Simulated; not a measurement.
`O[SiH]([AlH2])CF` + CH₄ → `C[SiH](O)CF` + `[AlH3]`  (formal exchange of groups at the Si–Al bond)

Isolated molecules relaxed with PBE0-D4/def2-TZVP; ΔE leaves out vibrations. CCSD(T)/CBS adds triple-zeta CCSD(T) − MP2 to the extrapolated MP2 energy (def2 sets, frozen cores). This one scheme is used for every species. DFT in def2-TZVPP. B3LYP here is the variant with VWN-RPA as its local correlation; programs differ in this. One conformer a species, not always the lowest.

Task: Is it downhill or uphill in electronic energy at CCSD(T)/CBS, and by how much? (Estimate.)

Result: the program gave: Downhill: ΔE = -3.9 kcal/mol.

Task: What do these levels give: r2SCAN-D4, PBE0-D4, ωB97X-V, B2PLYP, PBE, B3LYP? (Best estimate.)

Result: the program gave: r2SCAN-D4 -2.8, PBE0-D4 -1.5, ωB97X-V -4.3, B2PLYP -4.0, PBE 0.4, B3LYP -2.8 kcal/mol.

Largest T1 diagnostic among the species: 0.012.

From PBE to PBE0 (25 % exact exchange), in def2-TZVPP and without D4, ΔE moves by −1.7 kcal/mol.

Wall-clock times of runs on species here: CCSD(T)/def2-TZVPP single point (4 runs), 0.55 s to 4.5 min each. They ran on 2 to 4 threads of Arm Neoverse N1 or Intel Xeon Platinum 8259CL (where recorded). Some shared hosts; development build.
